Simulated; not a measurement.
All-electron atom: Fr32+ in [Kr] 4d10 4f9.

Calculated with a radial shooting solver on a logarithmic mesh with Libxc functionals: scalar-relativistic Kohn-Sham, BLYP, spin-polarised, spherical densities, finite nucleus; open shells are filled with parallel spins first (spin-orbit coupling, left out, can overturn this in heavy ions); Fermi nuclear charge, rms radius 5.6951 fm.

Energy parts (eV):
total: -645859.82
kinetic: 744812.88
electron-nucleus: -1562253.13
Hartree: 182110.45
exchange-correlation: -10530.01

Orbitals (lengths in bohr, moments of r in powers of bohr):
orbital  occ.  eigenvalue (eV)      <r>      <r^2>
1s up       1        -102400.8  0.01480  0.0003056
1s down     1        -102400.8  0.01480  0.0003056
2s up       1        -19611.91  0.06221   0.004598
2s down     1        -19611.67  0.06221   0.004598
2p up       3        -16753.44  0.05717   0.004003
2p down     3        -16753.24  0.05717   0.004002
3s up       1        -5633.551   0.1602    0.02936
3s down     1        -5627.258   0.1601    0.02932
3p up       3        -4826.507   0.1631    0.03084
3p down     3        -4819.976   0.1629    0.03079
3d up       5        -4066.560   0.1479    0.02555
3d down     5        -4061.531   0.1477    0.02549
4s up       1        -2105.407   0.3413     0.1312
4s down     1        -2096.069   0.3416     0.1314
4p up       3        -1831.308   0.3615     0.1480
4p down     3        -1822.534   0.3620     0.1484
4d up       5        -1539.036   0.3693     0.1562
4d down     5        -1530.361   0.3700     0.1567
4f up       7        -1231.896   0.3547     0.1446
4f down     2        -1222.082   0.3558     0.1456

The highest occupied level is 4f down at -1222.1 eV. Summed over all electrons, <r^2> = 4.553 bohr^2, which gives a Langevin (diamagnetic) susceptibility term of -3.61 x 10^-6 cm^3/mol. For comparison, the ionisation energy in NIST's Atomic Spectra Database is 1250 eV (theoretical). In exact Kohn-Sham theory the highest level is minus the ionisation energy, but local and semilocal functionals leave it too shallow, through self-interaction and a potential that decays too fast; potentials with the right tail come closer. The electron density at the nucleus is 4.455e+06 e/bohr^3 (large components only).

Timing: the run behind this needed 0.23 s of wall time on one thread (processor not recorded).
